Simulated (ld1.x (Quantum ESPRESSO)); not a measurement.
## Pseudopotential generation for Tb: TM, PBE, fully relativistic.

Input for ld1.x (Quantum ESPRESSO) 7.5:

```
&input
   title='Tb', zed=65., rel=2, dft='PBE', iswitch=3,
   config='[Xe] 4f9 5d0 6s2 6p0', rel_dist='average',
   nld=7, rlderiv=2.90, eminld=-5.0, emaxld=5.0, deld=0.02
 /
 &inputp
   pseudotype=2, tm=.true., lloc=0,
   nlcc=.false.,
   file_pseudopw='Tb.UPF', file_wfcaegen='ae.wfc', file_wfcncgen='nc.wfc', file_beta='beta', file_chi='chi'
 /
4
5P  2  1   6.00   0.00  2.10  2.10  0.0
5D  3  2   0.00   0.00  2.65  2.65  0.0
4F  4  3   9.00   0.00  1.30  1.30  0.0
5S  1  0   2.00   0.00  1.75  1.75  0.0
 &test
   configts(1)='4f9 5s2 5p6 5d0 6s2 6p0'
 /
```

Command:

```bash
ld1.x < Tb.in > Tb.out
```

The program printed (shortened: banner, matrices, multipoles, cross overlaps and the repeated all-electron block are left out):

```
Program LD1 v.7.5
 classical turning point too close to mesh           4           3           3
 classical turning point too close to mesh           4           3          -4
 classical turning point too close to mesh           5           2           2
 classical turning point too close to mesh           5           2          -3
     --------------------------- All-electron run ----------------------------

     Tb
     dirac relativistic calculation

     atomic number is 65.00
     dft =PBE   lsd =0 sic =0 latt =0  beta=0.20 tr2=1.0E-14
     Exchange-correlation= PBE
                           (   1   4   3   4   0   0   0)
     mesh =1263 r(mesh) =  99.54529 a.u. xmin = -7.00 dx = 0.01250
     1 Ry =  13.60569312 eV, c = 137.03599908

     n l j   nl                  e(Ry)          e(Ha)          e(eV)
     Spin orbit split results
     1 0 0.5 1S 1( 2.00)     -3807.6635     -1903.8317    -51805.9007
     2 0 0.5 2S 1( 2.00)      -630.8508      -315.4254     -8583.1629
     2 1 0.5 2P 1( 2.00)      -599.4437      -299.7219     -8155.8475
     2 1 1.5 2P 1( 4.00)      -544.5678      -272.2839     -7409.2223
     3 0 0.5 3S 1( 2.00)      -139.9165       -69.9583     -1903.6611
     3 1 0.5 3P 1( 2.00)      -126.2727       -63.1364     -1718.0281
     3 1 1.5 3P 1( 4.00)      -114.9439       -57.4720     -1563.8916
     4 0 0.5 4S 1( 2.00)       -27.7108       -13.8554      -377.0252
     4 1 0.5 4P 1( 2.00)       -22.3669       -11.1834      -304.3167
     4 1 1.5 4P 1( 4.00)       -19.8452        -9.9226      -270.0073
     3 2 1.5 3D 1( 4.00)       -91.4642       -45.7321     -1244.4338
     3 2 2.5 3D 1( 6.00)       -88.9928       -44.4964     -1210.8087
     5 0 0.5 5S 1( 2.00)        -3.4841        -1.7420       -47.4032
     5 1 0.5 5P 1( 2.00)        -2.0518        -1.0259       -27.9167
     5 1 1.5 5P 1( 4.00)        -1.7308        -0.8654       -23.5490
     4 2 1.5 4D 1( 4.00)       -11.0521        -5.5261      -150.3720
     4 2 2.5 4D 1( 6.00)       -10.5967        -5.2983      -144.1754
     4 3 2.5 4F 1( 3.86)        -0.2548        -0.1274        -3.4673
     4 3 3.5 4F 1( 5.14)        -0.1972        -0.0986        -2.6833
     5 2 1.5 5D 1( 0.00)        -0.1042        -0.0521        -1.4174
     5 2 2.5 5D 1( 0.00)        -0.0905        -0.0452        -1.2313
     6 0 0.5 6S 1( 2.00)        -0.2724        -0.1362        -3.7057
     6 1 0.5 6P 1( 0.00)        -0.0971        -0.0485        -1.3204
     6 1 1.5 6P 1( 0.00)        -0.0819        -0.0409        -1.1141
     Averaged results
     1 0     1S 1( 2.00)     -3807.6635     -1903.8317    -51805.9007
     2 0     2S 1( 2.00)      -630.8508      -315.4254     -8583.1629
     2 1     2P 1( 6.00)      -562.8598      -281.4299     -7658.0974
     3 0     3S 1( 2.00)      -139.9165       -69.9583     -1903.6611
     3 1     3P 1( 6.00)      -118.7202       -59.3601     -1615.2704
     4 0     4S 1( 2.00)       -27.7108       -13.8554      -377.0252
     4 1     4P 1( 6.00)       -20.6857       -10.3429      -281.4438
     3 2     3D 1(10.00)       -89.9814       -44.9907     -1224.2588
     5 0     5S 1( 2.00)        -3.4841        -1.7420       -47.4032
     5 1     5P 1( 6.00)        -1.8378        -0.9189       -25.0049
     4 2     4D 1(10.00)       -10.7789        -5.3894      -146.6540
     4 3     4F 1( 9.00)        -0.2219        -0.1110        -3.0193
     5 2     5D 1( 0.00)        -0.0960        -0.0480        -1.3057
     6 0     6S 1( 2.00)        -0.2724        -0.1362        -3.7057
     6 1     6P 1( 0.00)        -0.0869        -0.0435        -1.1829

     final scf error:  1.7E-15 reached in  31 iterations

     Etot =  -23437.751524 Ry,  -11718.875762 Ha, -318886.854733 eV

     Ekin =   25637.083315 Ry,   12818.541658 Ha,  348810.288158 eV
     Encl =  -57702.119609 Ry,  -28851.059804 Ha, -785077.331941 eV
     Eh   =    9141.760765 Ry,    4570.880382 Ha,  124379.991568 eV
     Exc  =    -514.475996 Ry,    -257.237998 Ha,   -6999.802518 eV

     normalization and overlap integrals

     s(1S/1S) =  1.000000  <r> =   0.0215  <r2> =    0.0006  r(max) =   0.0136
     s(2S/2S) =  1.000000  <r> =   0.0909  <r2> =    0.0098  r(max) =   0.0772
     s(2P/2P) =  1.000000  <r> =   0.0759  <r2> =    0.0071  r(max) =   0.0586
     s(2P/2P) =  1.000000  <r> =   0.0828  <r2> =    0.0084  r(max) =   0.0648
     s(3S/3S) =  1.000000  <r> =   0.2389  <r2> =    0.0654  r(max) =   0.2205
     s(3P/3P) =  1.000000  <r> =   0.2286  <r2> =    0.0608  r(max) =   0.2071
     s(3P/3P) =  1.000000  <r> =   0.2418  <r2> =    0.0678  r(max) =   0.2205
     s(4S/4S) =  1.000000  <r> =   0.5414  <r2> =    0.3311  r(max) =   0.5031
     s(4P/4P) =  1.000000  <r> =   0.5527  <r2> =    0.3479  r(max) =   0.5095
     s(4P/4P) =  1.000000  <r> =   0.5829  <r2> =    0.3866  r(max) =   0.5356
     s(3D/3D) =  1.000000  <r> =   0.2141  <r2> =    0.0539  r(max) =   0.1739
     s(3D/3D) =  1.000000  <r> =   0.2182  <r2> =    0.0559  r(max) =   0.1783
     s(5S/5S) =  1.000000  <r> =   1.3276  <r2> =    1.9859  r(max) =   1.1772
     s(5P/5P) =  1.000000  <r> =   1.5016  <r2> =    2.5693  r(max) =   1.3010
     s(5P/5P) =  1.000000  <r> =   1.6072  <r2> =    2.9480  r(max) =   1.3677
     s(4D/4D) =  1.000000  <r> =   0.6176  <r2> =    0.4431  r(max) =   0.5423
     s(4D/4D) =  1.000000  <r> =   0.6284  <r2> =    0.4585  r(max) =   0.5491
     s(4F/4F) =  1.000000  <r> =   0.8985  <r2> =    1.1277  r(max) =   0.5561
     s(4F/4F) =  1.000000  <r> =   0.9213  <r2> =    1.2039  r(max) =   0.5561
     s(5D/5D) =  1.000000  <r> =   3.3581  <r2> =   14.5175  r(max) =   2.0920
     s(5D/5D) =  1.000000  <r> =   3.5366  <r2> =   16.1516  r(max) =   2.1719
     s(6S/6S) =  1.000000  <r> =   4.1644  <r2> =   19.7682  r(max) =   3.5364
     s(6P/6P) =  1.000000  <r> =   5.7005  <r2> =   37.5813  r(max) =   4.5980
     s(6P/6P) =  1.000000  <r> =   6.0941  <r2> =   42.9333  r(max) =   4.8945

     ------------------------ End of All-electron run ------------------------

     --------------------- Generating NC pseudopotential ---------------------

      Generating local pot.: lloc=0, matching radius rcloc =   1.7500

     Fully relativistic calculation: |psi|^2

     Wfc 5P LC norm =  0.99979001 SC norm =  0.00020991 missing  0.00000009

     Wfc 5P LC norm =  0.99981585 SC norm =  0.00018370 missing  0.00000045

     Wfc 5D LC norm =  0.99995204 SC norm =  0.00004769 missing  0.00000027

     Wfc 5D LC norm =  0.99995659 SC norm =  0.00003874 missing  0.00000467

     Wfc 4F LC norm =  0.99946380 SC norm =  0.00053620 missing  0.00000000

     Wfc 4F LC norm =  0.99947751 SC norm =  0.00052221 missing  0.00000028

      Wfc   5P  rcut= 2.118  Using Troullier-Martins method

      Wfc   5P  rcut= 2.118  Using Troullier-Martins method

      Wfc   5D  rcut= 2.653  Using Troullier-Martins method

      Wfc   5D  rcut= 2.653  Using Troullier-Martins method

      Wfc   4F  rcut= 1.285  Using Troullier-Martins method

      Wfc   4F  rcut= 1.285  Using Troullier-Martins method

     ------------------- End of pseudopotential generation -------------------

 classical turning point too close to mesh           4           3           3
 classical turning point too close to mesh           4           3          -4
 classical turning point too close to mesh           5           2           2
 classical turning point too close to mesh           5           2          -3
     Computing logarithmic derivative in   2.91358
     Computing logarithmic derivative in   2.91358
     Computing the partial wave expansion
       no projector for channel:   0
     R is outside the sphere for l=    1 j= 0.50
     R is outside the sphere for l=    1 j= 1.50
     R is outside the sphere for l=    2 j= 1.50
     R is outside the sphere for l=    2 j= 2.50
     R is outside the sphere for l=    3 j= 2.50
     R is outside the sphere for l=    3 j= 3.50

     ---------------------- Testing the pseudopotential ----------------------

     Tb
     dirac relativistic calculation

     atomic number is 65.00   valence charge is 19.00
     dft =PBE   lsd =0 sic =0 latt =0  beta=0.20 tr2=1.0E-14
     mesh =1263 r(mesh) =  99.54529 xmin = -7.00 dx = 0.01250

     n l  j  nl             e AE (Ry)       e PS (Ry)    De AE-PS (Ry)
     4 3 2.5 4F   1( 3.86)       -0.25484       -0.25480       -0.00004
     4 3 3.5 4F   1( 5.14)       -0.19722       -0.19723        0.00002
     1 0 0.5 5S   1( 2.00)       -3.48407       -3.48408        0.00001
     2 1 0.5 5P   1( 2.00)       -2.05184       -2.05184        0.00000
     2 1 1.5 5P   1( 4.00)       -1.73082       -1.73082        0.00000
     3 2 1.5 5D   1( 0.00)       -0.10417       -0.10417       -0.00000
     3 2 2.5 5D   1( 0.00)       -0.09050       -0.09050        0.00000
     2 0 0.5 6S   1( 2.00)       -0.27237       -0.28753        0.01517  !
     3 1 0.5 6P   1( 0.00)       -0.09705       -0.12617        0.02912  !
     3 1 1.5 6P   1( 0.00)       -0.08189       -0.08291        0.00103

     eps = 8.0E-15  iter = 19

     Etot =  -23437.751524 Ry,  -11718.875762 Ha, -318886.854733 eV
     Etotps =  -252.942085 Ry,    -126.471043 Ha,   -3441.452389 eV

     Ekin =     277.124298 Ry,     138.562149 Ha,    3770.468162 eV
     Encl =    -514.893491 Ry,    -257.446745 Ha,   -7005.482825 eV
     Ehrt =     240.356047 Ry,     120.178024 Ha,    3270.210622 eV
     Ecxc =     -26.441776 Ry,     -13.220888 Ha,    -359.758690 eV
     Epseu=    -229.087164 Ry,    -114.543582 Ha,   -3116.889658 eV

     ---------------------- End of pseudopotential test ----------------------
```

Generation and configuration tests took about 3.4 s on one core of a shared server CPU.
